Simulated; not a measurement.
Relaxation of [SiH5]+ (start shape: square pyramidal; pre-relaxed with frozen-core CCSD(T)/6-31G). Method: frozen-core full CI/6-31G, restricted as run.

Input:
```yaml
crystal:
  periodic: [false, false, false]
  atoms:
    - { symbol: Si, position_ang: [0.461166, 0.472462, 0.329993] }
    - { symbol: H, position_ang: [0.056639, 0.011782, 1.694861] }
    - { symbol: H, position_ang: [1.651913, -0.135408, -0.342425] }
    - { symbol: H, position_ang: [-0.233392, 1.639865, -0.298461] }
    - { symbol: H, position_ang: [-1.176279, -0.702461, -0.815878] }
    - { symbol: H, position_ang: [-0.760047, -1.286241, -0.56819] }
basis:
  gaussian: { orbitals: "6-31G" }
correlation:
  method: fci
scf:
  omitted_lower_state_checks: [cluster_reference, increment]
total_charge: 1
magnetization:
  spin_polarized: false
relax:
  f_tol: 0.004
  max_steps: 150
  escape_saddle: false
```

Output:

```
[...]
these checks for a lower state are left out or cut short: cluster_reference, increment
integrals: 0.00 GiB planned
541 factors; integrals over basis functions are off by at most 3.0e-8 eV
mean field: 0.05 GiB planned
mean field evaluation 1: about -7929.4702 eV, gradient 7.9e0 eV
mean field evaluation 2: about -7929.4722 eV, gradient 7.9e0 eV
mean field evaluation 4: about -7929.8445 eV, gradient 2.0e-1 eV
mean field evaluation 8: about -7929.8448 eV, gradient 2.9e-4 eV
mean field -7929.84475433 eV, -291.4164196797 hartree, gradient 2.3e-6 eV, S^2 0.000000; 0 other end points of the search recorded, 0 dependent functions left out
5 core orbitals not correlated
reference -7929.84475433 eV, -291.4164196797 hartree; 4, 4 occupied and 14, 14 virtual orbitals, 541 factors
configuration interaction: 2.96 GiB planned
state -7932.41271341 eV, -291.5107904355 hartree
the calculation of the forces begins
relax step   1: F+E_penalty+E_count = -7932.41271341 eV  Δ(F+E_penalty+E_count) = +0.000e0 eV  max|allowed force component| = 1.068e-2 eV/Å  Δτ_max = 0.0000 Å  (30 SCF iters, accepted)
these checks for a lower state are left out or cut short: starts, cluster_reference, orbital_swaps, neighbouring_geometries, increment
integrals: 0.00 GiB planned
541 factors; integrals over basis functions are off by at most 3.0e-8 eV
mean field: 0.05 GiB planned
mean field evaluation 16: about -7929.8440 eV, gradient 1.5e-5 eV
mean field -7929.84401653 eV, -291.4163925661 hartree, gradient 1.8e-6 eV, S^2 0.000000; 0 other end points of the search recorded, 0 dependent functions left out
5 core orbitals not correlated
reference -7929.84401653 eV, -291.4163925661 hartree; 4, 4 occupied and 14, 14 virtual orbitals, 541 factors
configuration interaction: 2.96 GiB planned
state -7932.41272136 eV, -291.5107907276 hartree
the calculation of the forces begins
relax step   2: F+E_penalty+E_count = -7932.41272136 eV  Δ(F+E_penalty+E_count) = -7.949e-6 eV  max|allowed force component| = 2.657e-3 eV/Å  Δτ_max = 0.0009 Å  (22 SCF iters, accepted)
these checks for a lower state are left out or cut short: cluster_reference, increment
integrals: 0.00 GiB planned
541 factors; integrals over basis functions are off by at most 3.0e-8 eV
mean field: 0.05 GiB planned
mean field evaluation 32: about -7929.8440 eV, gradient 2.3e-6 eV
mean field -7929.84401653 eV, -291.4163925661 hartree, gradient 1.8e-6 eV, S^2 0.000000; 1 other end points of the search recorded, 0 dependent functions left out
5 core orbitals not correlated
reference -7929.84401653 eV, -291.4163925661 hartree; 4, 4 occupied and 14, 14 virtual orbitals, 541 factors
configuration interaction: 2.96 GiB planned
state -7932.41272136 eV, -291.5107907276 hartree
the calculation of the forces begins
Total energy: -7932.41272136 eV, -291.5107907276 hartree
Atom 0 at     0.461025     0.472324     0.329832 Å, force    -0.000635    -0.000836    -0.001116 eV/Å
Atom 1 at     0.056012     0.011113     1.694941 Å, force    -0.000442    -0.000514     0.002657 eV/Å
Atom 2 at     1.651997    -0.135625    -0.342897 Å, force     0.001926    -0.000498    -0.000741 eV/Å
Atom 3 at    -0.233596     1.640001    -0.298903 Å, force    -0.000681     0.001969    -0.000689 eV/Å
Atom 4 at    -1.175892    -0.702056    -0.815438 Å, force    -0.000319     0.000121    -0.000245 eV/Å
Atom 5 at    -0.759546    -1.285758    -0.567635 Å, force     0.000153    -0.000242     0.000133 eV/Å
Dipole moment:     0.012262     0.009812     0.009681 e Å
Checks for a lower state left out: cluster_reference, increment
```

Vibrations at the relaxed geometry, end of the output:

```
state -7932.41271008 eV, -291.5107903129 hartree
the calculation of the forces begins
WARN: phonons: modes at or below zero, which the zero-point energy, F, S and C_V leave out: 1, the lowest at -9.52 cm⁻¹ …
Total energy: -7932.41272136 eV, -291.5107907276 hartree
Atom 0 at     0.461025     0.472324     0.329832 Å, force    -0.000633    -0.000837    -0.001118 eV/Å
Atom 1 at     0.056012     0.011113     1.694941 Å, force    -0.000443    -0.000515     0.002658 eV/Å
Atom 2 at     1.651997    -0.135625    -0.342897 Å, force     0.001924    -0.000497    -0.000740 eV/Å
Atom 3 at    -0.233596     1.640001    -0.298903 Å, force    -0.000682     0.001970    -0.000689 eV/Å
Atom 4 at    -1.175892    -0.702056    -0.815438 Å, force    -0.000319     0.000121    -0.000245 eV/Å
Atom 5 at    -0.759547    -1.285758    -0.567635 Å, force     0.000153    -0.000241     0.000133 eV/Å
Dipole moment:     0.012262     0.009812     0.009681 e Å
Vibrations: -9.52 287.48 416.61 446.03 458.30 819.79 874.89 876.21 2176.88 2261.59 2262.29 4164.65 cm⁻¹, zero-point energy 0.932654 eV
Checks for a lower state left out: cluster_reference, increment
```

Outcome: it ends as a complex of H3Si + H2 (closest contact Si1···H5 2.3 Å, total charge +1); an H2 unit (H5–H6 0.76 Å) sits side-on at Si1; not proven a minimum (small imaginary modes left: 10i cm⁻¹). Full CI is exact only within this basis and frozen core, and gives the lowest state of the symmetry of its starting determinant. Which piece holds the charge is not read from the run. Distances between the pieces and their soft modes are only loosely converged. Bonds are judged by distance (1.2 times the sum of covalent radii, 1.32 for bridging hydrogen, 1.5 where pieces are held stiffly; atoms across a flat four-ring of two O, N, S or halogen bridges, and doubly bridged s-block atoms, are not joined). Atom labels in these lines count from 1, the log counts from 0.
